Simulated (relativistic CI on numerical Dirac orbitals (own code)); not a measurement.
Level scheme of Sg¹³⁺

These numbers are calculated, not measured: Dirac-Coulomb-Breit CI, separate exchange-only KLI orbitals for each configuration, QED by a radiative potential, unscaled Slater integrals (own radial code, finite nucleus).

Configurations in the expansion (outside the closed core [Xe] 4f14 5d10): 5f7 6s2 6p6, 5f9 6s2 6p4, 5f8 6s2 6p5, 5f8 6s 6p6, 5f9 6s 6p5, 5f6 6s2 6p6 7s, 5f8 6p6 7s, 5f6 6s2 6p6 8s. Levels of other configurations are missing.

| No. | Configuration | Term | J | E (cm⁻¹) | % | Next component (%) | Landé g | Lifetime (s) |
| --- | --- | --- | --- | --- | --- | --- | --- | --- |
| 1 | 5f9 6s2 6p4 | 8I° | 19/2 | 0.0 | 42 | 39 6K° | 1.282 |  |
| 2 | 5f9 6s2 6p4 | 6I° | 17/2 | 12263.0 | 37 | 26 8H° | 1.284 | 9.01e-02 |
| 3 | 5f9 6s2 6p4 | 6H° | 15/2 | 13060.0 | 44 | 21 4I° | 1.276 | 3.07e+02 |
| 4 | 5f9 6s2 6p4 | 6G° | 13/2 | 13200.4 | 35 | 26 4H° | 1.279 |  |
| 5 | 5f9 6s2 6p4 | 6H° | 15/2 | 17099.9 | 35 | 26 8G° | 1.310 | 4.17e+00 |
| 6 | 5f9 6s2 6p4 | 4G° | 11/2 | 22729.6 | 27 | 23 6F° | 1.298 | 2.91e-01 |
| 7 | 5f9 6s2 6p4 | 6G° | 13/2 | 23655.5 | 29 | 26 4H° | 1.269 | 2.71e-01 |
| 8 | 5f9 6s2 6p4 | 4D° | 7/2 | 23778.0 | 25 | 18 4F° | 1.280 |  |
| 9 | 5f9 6s2 6p4 | 6G° | 13/2 | 26536.4 | 28 | 20 4H° | 1.323 | 8.37e-02 |
| 10 | 5f9 6s2 6p4 | 4F° | 9/2 | 27302.3 | 27 | 14 6F° | 1.314 | 2.74e+00 |
| 11 | 5f9 6s2 6p4 | 8I° | 17/2 | 29391.3 | 35 | 25 6K° | 1.244 | 1.19e-03 |
| 12 | 5f9 6s2 6p4 | 4G° | 11/2 | 30370.9 | 23 | 14 6F° | 1.260 | 2.62e-01 |
| 13 | 5f9 6s2 6p4 | 8G° | 15/2 | 31743.9 | 21 | 21 6H° | 1.321 | 4.29e-03 |
| 14 | 5f9 6s2 6p4 | 4P° | 5/2 | 31797.5 | 16 | 16 2D° | 1.365 | 4.35e-01 |
| 15 | 5f9 6s2 6p4 | 4P° | 1/2 | 32126.0 | 29 | 19 2P° | 1.665 |  |
| 16 | 5f9 6s2 6p4 | 4F° | 9/2 | 32787.7 | 19 | 13 4G° | 1.245 | 1.26e-01 |
| 17 | 5f9 6s2 6p4 | 4G° | 11/2 | 33308.0 | 26 | 18 6F° | 1.278 | 5.11e-02 |
| 18 | 5f9 6s2 6p4 | 6H° | 13/2 | 37208.1 | 30 | 23 8H° | 1.294 | 2.15e-03 |
| 19 | 5f9 6s2 6p4 | 4D° | 7/2 | 38084.6 | 19 | 14 4F° | 1.298 | 1.58e-01 |
| 20 | 5f9 6s2 6p4 | 4D° | 5/2 | 39214.4 | 16 | 13 2D° | 1.278 | 5.03e-02 |
| 21 | 5f9 6s2 6p4 | 6P° | 3/2 | 40144.7 | 16 | 13 4D° | 1.589 | 2.62e+00 |
| 22 | 5f9 6s2 6p4 | 6G° | 11/2 | 40285.4 | 20 | 14 8G° | 1.294 | 2.93e-03 |
| 23 | 5f9 6s2 6p4 | 4L° | 19/2 | 41121.4 | 23 | 17 8I° | 1.160 | 1.10e-03 |
| 24 | 5f9 6s2 6p4 | 4D° | 7/2 | 41161.8 | 17 | 16 6D° | 1.411 | 3.39e-02 |
| 25 | 5f9 6s2 6p4 | 6F° | 9/2 | 41251.0 | 16 | 14 4F° | 1.393 | 1.16e-02 |
| 26 | 5f9 6s2 6p4 | 4I° | 15/2 | 42187.1 | 26 | 23 6H° | 1.213 | 4.23e-03 |
| 27 | 5f9 6s2 6p4 | 6H° | 11/2 | 42572.6 | 20 | 17 6G° | 1.202 | 1.76e-03 |
| 28 | 5f9 6s2 6p4 | 4D° | 5/2 | 44863.2 | 12 | 10 2D° | 1.364 | 2.13e-02 |
| 29 | 5f9 6s2 6p4 | 6H° | 13/2 | 44985.8 | 21 | 17 6I° | 1.221 | 1.19e-03 |
| 30 | 5f9 6s2 6p4 | 6G° | 7/2 | 45411.9 | 15 | 14 4F° | 1.216 | 1.77e-02 |
| 31 | 5f9 6s2 6p4 | 4F° | 9/2 | 45992.1 | 15 | 12 6F° | 1.248 | 6.10e-03 |
| 32 | 5f9 6s2 6p4 | 6F° | 3/2 | 47058.3 | 22 | 16 4D° | 1.364 | 1.07e-02 |
| 33 | 5f9 6s2 6p4 | 4I° | 15/2 | 47711.3 | 22 | 17 6H° | 1.206 | 1.68e-03 |
| 34 | 5f9 6s2 6p4 | 6G° | 11/2 | 47771.4 | 17 | 13 6H° | 1.222 | 1.57e-03 |
| 35 | 5f9 6s2 6p4 | 6F° | 5/2 | 47809.2 | 21 | 17 8G° | 1.230 | 4.51e-03 |
| 36 | 5f9 6s2 6p4 | 6I° | 17/2 | 48426.7 | 20 | 13 4L° | 1.159 | 8.23e-04 |
| 37 | 5f9 6s2 6p4 | 6D° | 9/2 | 48503.0 | 19 | 18 4F° | 1.309 | 4.02e-03 |
| 38 | 5f9 6s2 6p4 | 4D° | 7/2 | 49259.9 | 13 | 13 6D° | 1.346 | 4.87e-03 |
| 39 | 5f9 6s2 6p4 | 6L° | 21/2 | 49892.9 | 33 | 30 4M° | 1.156 | 9.78e-03 |
| 40 | 5f9 6s2 6p4 | 6F° | 1/2 | 50004.1 | 36 | 26 8G° | -0.342 | 2.42e-02 |
| 41 | 5f9 6s2 6p4 | 6H° | 15/2 | 50467.5 | 24 | 14 6I° | 1.155 | 9.34e-04 |
| 42 | 5f9 6s2 6p4 | 4F° | 3/2 | 50644.2 | 17 | 14 6G° | 1.025 | 1.51e-02 |
| 43 | 5f9 6s2 6p4 | 4F° | 9/2 | 50890.8 | 24 | 18 6F° | 1.253 | 9.92e-03 |
| 44 | 5f9 6s2 6p4 | 6G° | 13/2 | 51484.7 | 16 | 15 4H° | 1.227 | 1.65e-03 |
| 45 | 5f9 6s2 6p4 | 6N° | 25/2 | 51688.7 | 52 | 38 4O° | 1.151 |  |
| 46 | 5f9 6s2 6p4 | 6F° | 5/2 | 52247.0 | 14 | 14 4G° | 1.114 | 2.22e-03 |
| 47 | 5f9 6s2 6p4 | 4G° | 9/2 | 52530.2 | 12 | 11 4H° | 1.175 | 3.04e-03 |
| 48 | 5f9 6s2 6p4 | 4G° | 11/2 | 52745.1 | 21 | 21 6F° | 1.278 | 3.74e-03 |
| 49 | 5f9 6s2 6p4 | 6M° | 23/2 | 53524.1 | 40 | 32 4N° | 1.152 | 1.43e+00 |
| 50 | 5f9 6s2 6p4 | 4D° | 3/2 | 53762.0 | 19 | 14 6F° | 1.078 | 4.40e-03 |
| 51 | 5f9 6s2 6p4 | 4K° | 13/2 | 54346.4 | 13 | 12 6G° | 1.110 | 1.06e-03 |
| 52 | 5f9 6s2 6p4 | 4G° | 7/2 | 54469.3 | 12 | 11 4D° | 1.257 | 2.71e-03 |
| 53 | 5f9 6s2 6p4 | 6F° | 11/2 | 54760.9 | 25 | 13 4G° | 1.300 | 2.11e-03 |
| 54 | 5f9 6s2 6p4 | 4F° | 9/2 | 55036.5 | 15 | 13 6D° | 1.270 | 1.79e-03 |
| 55 | 5f9 6s2 6p4 | 4D° | 3/2 | 57250.8 | 27 | 13 6D° | 1.185 | 6.47e-03 |
| 56 | 5f9 6s2 6p4 | 4G° | 7/2 | 57524.1 | 13 | 12 4F° | 1.154 | 2.23e-03 |
| 57 | 5f9 6s2 6p4 | 4L° | 19/2 | 58013.3 | 33 | 21 6K° | 1.153 | 1.78e-03 |
| 58 | 5f9 6s2 6p4 | 4G° | 11/2 | 58508.2 | 19 | 15 6F° | 1.216 | 3.27e-03 |
| 59 | 5f9 6s2 6p4 | 4D° | 7/2 | 58519.6 | 15 | 13 6G° | 1.219 | 3.29e-03 |
| 60 | 5f9 6s2 6p4 | 6G° | 5/2 | 58877.6 | 16 | 11 4D° | 1.145 | 2.87e-03 |
| 61 | 5f9 6s2 6p4 | 4K° | 17/2 | 59083.2 | 36 | 17 4L° | 1.127 | 5.70e-03 |
| 62 | 5f9 6s2 6p4 | 4G° | 11/2 | 59320.9 | 14 | 12 4K° | 1.081 | 1.20e-03 |
| 63 | 5f9 6s2 6p4 | 4I° | 15/2 | 59731.8 | 18 | 15 2K° | 1.118 | 1.96e-03 |
| 64 | 5f9 6s2 6p4 | 4G° | 9/2 | 60250.3 | 16 | 13 4F° | 1.185 | 1.54e-03 |
| 65 | 5f9 6s2 6p4 | 4M° | 21/2 | 60456.3 | 39 | 29 6L° | 1.142 | 2.35e-02 |
| 66 | 5f9 6s2 6p4 | 6D° | 1/2 | 60664.0 | 27 | 22 4D° | 1.533 | 1.98e-03 |
| 67 | 5f9 6s2 6p4 | 4L° | 19/2 | 61264.1 | 38 | 17 4M° | 1.108 | 1.11e-01 |
| 68 | 5f9 6s2 6p4 | 4K° | 17/2 | 61389.0 | 23 | 19 4L° | 1.127 | 2.44e-03 |
| 69 | 5f9 6s2 6p4 | 4G° | 5/2 | 62130.5 | 14 | 11 2F° | 1.219 | 2.44e-03 |
| 70 | 5f9 6s2 6p4 | 6G° | 9/2 | 62354.1 | 15 | 12 4G° | 1.197 | 1.83e-03 |

Energies count from the lowest computed level; ° marks odd parity; lifetimes are radiative, by E1, M1, E2, M2 decay to levels of this space only; some are left blank where a channel outside the calculation adds to the decay or the decay crosses a small, uncertain gap.

The mean weight of the leading LS term, summed over parents, in these 70 levels is 23 %, and that of the leading jj configuration (from the same eigenvectors) 68 %, so jj coupling describes them better and the LS labels are nominal.

At this charge energies of transitions that change n are usually good to better than 1 %, and those within a shell (Δn = 0) to a few per cent. Terms inside the open d or f shell come out 10 to 20 % too wide with unscaled integrals. Levels and lines within the n = 5 or 6 shells can be off by up to 10 % or somewhat more, and those that change n by about 2 %, since core polarisation is missing. The computed lowest level isn't the tabulated ground level, which NIST ASD gives as 5f7 8S°7/2.

LS names give the leading component of a level, which can be under half, so a name can repeat, a term be missing and a line seem to break the LS rules.

The run behind this took 25 s of wall time on one thread (processor not recorded).
